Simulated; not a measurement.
A set of 12 reactions (group exchange), with CCSD(T)/CBS values in kJ/mol:

| reaction | ΔE |
| --- | --- |
| `CC(C)(C)C(=O)CC=O` + `CCC` → `CC(C)C(=O)C(C)(C)C` + `CC=O` | -10.1 |
| `C#C[SiH2]C(=O)O` + `CCCC` → `CCC(C)C(=O)O` + `C#C[SiH3]` | -9.7 |
| `F[SiH2][AlH2]` + `CC1(Cl)C=C1` → `C[C]1([AlH2])C=C1` + `F[SiH2]Cl` | -132.8 |
| `N[C](=O)[GeH2][OH]` + CH₃OH → `NC(=O)CO` + `[OH][GeH3]` | -7.2 |
| `C[SiH](N)CN` + `BC` → `BCCN` + `C[SiH2]N` | 37.1 |
| `N[Si](Cl)(Cl)Cl` + `CO[Si](F)(F)F` → `F[Si](F)(F)O[Si](Cl)(Cl)Cl` + CH₃NH₂ | -62.8 |
| `Cl[Si](Cl)(Cl)Br` + `C=CCOB(O)O` → `OB(O)O[Si](Cl)(Cl)Cl` + `C=CCBr` | -60.9 |
| `[CH3][GeH]([F])[GeH3]` + `FC=C(F)F` → `[CH3][GeH2][GeH3]` + `FC(F)=C(F)F` | 154.7 |
| `[NH2][Ge][Br]` + `OC(O)O` → `[NH2][Ge][OH]` + `OC(O)Br` | 77.3 |
| `N[Si](Cl)(Cl)Cl` + `[SiH3]OC1=CC1` → `[SiH3]O[Si](Cl)(Cl)Cl` + `NC1=CC1` | -91.4 |
| `[NH2][GaH][SiH2]C=O` + `BC` → `BCC=O` + `[NH2][GaH][SiH3]` | -12.9 |
| `[F][Zn][Br]` + `CBCl` → `[F][Zn][CH2]BCl` + HBr | 117.8 |

Isolated molecules relaxed with PBE0-D4/def2-TZVP; ΔE leaves out vibrations. CBS: MP2 limit from def2 TZ/QZ plus the TZ coupled-cluster correction, frozen cores. This one scheme is used for every species. Functionals use def2-TZVPP. For Br, Ga, Ge outer-core shells are correlated without core-valence functions, which leaves a few kJ/mol of doubt a bond. Scalar relativity is left out up to krypton. Each species was taken in one conformer, which may not be the lowest.

(1) Give the mean, mean absolute and largest difference (level minus CCSD(T)/CBS, kJ/mol) for: PBE-D4, ωB97M-V, B2PLYP, PBE, r2SCAN, HF/def2-TZVPP, MP2/def2-TZVPP, SCS-MP2/def2-TZVPP, CCSD/def2-TZVPP, CCSD(T)/def2-TZVPP, HF/def2-QZVPP, HF/CBS(def2), MP2/CBS(def2), CCSD/CBS(def2). (An estimate is asked.)

The largest T1 diagnostic in the set is 0.016, for `[NH2][GaH][SiH2]C=O` (customary mark 0.02).

CCSD(T)/CBS is a level of theory with its own doubt, and the functionals carry their triple-zeta basis error, so these figures describe this set and don't rank the functionals.

## Answers

(1) The program gave:
```
             level  mean  mean absolute  largest
            PBE-D4   2.7            8.7     22.2
           ωB97M-V  -0.5            3.0     -7.2
            B2PLYP   0.5            2.3      6.6
               PBE   3.8            9.4     23.3
            r2SCAN   1.0            4.1     -9.9
     HF/def2-TZVPP   1.5           11.5     38.1
    MP2/def2-TZVPP  -3.4            4.2    -16.1
SCS-MP2/def2-TZVPP  -2.6            3.4     -9.8
   CCSD/def2-TZVPP  -1.9            2.8     -5.4
CCSD(T)/def2-TZVPP  -2.1            2.6    -12.0
     HF/def2-QZVPP   1.4           12.1     41.8
      HF/CBS(def2)   1.4           12.2     42.3
     MP2/CBS(def2)  -1.3            3.2    -12.1
    CCSD/CBS(def2)   0.3            1.9      6.7
```

Wall-clock times of runs on species here (2 to 25 atoms): PBE-D4/def2-TZVPP single point (46 runs), 0.4 to 9.5 s each on 2 to 4 threads, plus one NVIDIA H100 GPU for 7 of the runs; wB97M-V/def2-TZVPP single point (46 runs), 1.3 to 19 s each on 2 to 4 threads, plus one NVIDIA H100 GPU for 7 of the runs; MP2/def2-QZVPP single point (38 runs), 3.2 to 36 s each on 2 to 4 threads, plus one NVIDIA H100 GPU for 9 of the runs; PBE0-D4/def2-TZVP vibrational analysis (33 runs), 3.5 s to 3.1 min each on 2 to 4 threads, plus one NVIDIA H100 GPU for one of the runs. They ran on various AMD EPYC, Arm Neoverse and Intel Xeon processors (where recorded). Some hosts and some GPUs were shared, so the times are rough. The program was a development build.
